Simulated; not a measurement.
Consider the ligand exchange at the Si–C bond: `C[SiH2]C(N)=O` + ethanol → `CCO[SiH2]C` + `NC=O`.

Calculated with an electronic-structure code (gas phase, PBE0-D4/def2-TZVP geometries, no zero-point term in ΔE). CBS: MP2 limit from def2 TZ/QZ plus the TZ coupled-cluster correction, frozen cores. This one scheme is used for every species. Each species was taken in one conformer, which may not be the lowest.

```tsv
species	CCSD(T)/CBS(def2) energy (Eh)
`C[SiH2]C(N)=O`	-499.28646
`CCO`	-154.88256
`CCO[SiH2]C`	-484.47512
`NC=O`	-169.73435
```

Problem. Work out ΔE.

Solution. ΔE = (-484.47512) + (-169.73435) − (-499.28646) − (-154.88256) = -0.04045 Eh = -1.10 eV.

Largest T1 diagnostic among the species: 0.016.

From PBE to PBE0 (25 % exact exchange), in def2-TZVPP and without D4, ΔE moves by −0.08 eV. In def2-TZVPP, CCSD(T) changes the Hartree–Fock value by +0.20 eV (the triples alone add +0.04 eV) and MP2 changes it by +0.16 eV.

Wall-clock times of runs on species here: PBE0-D4/def2-TZVP vibrational analysis (3 runs), 7 s to 2.7 min each. They ran on 2 to 4 threads of AMD EPYC 9R45 (where recorded). Some shared hosts; development build.
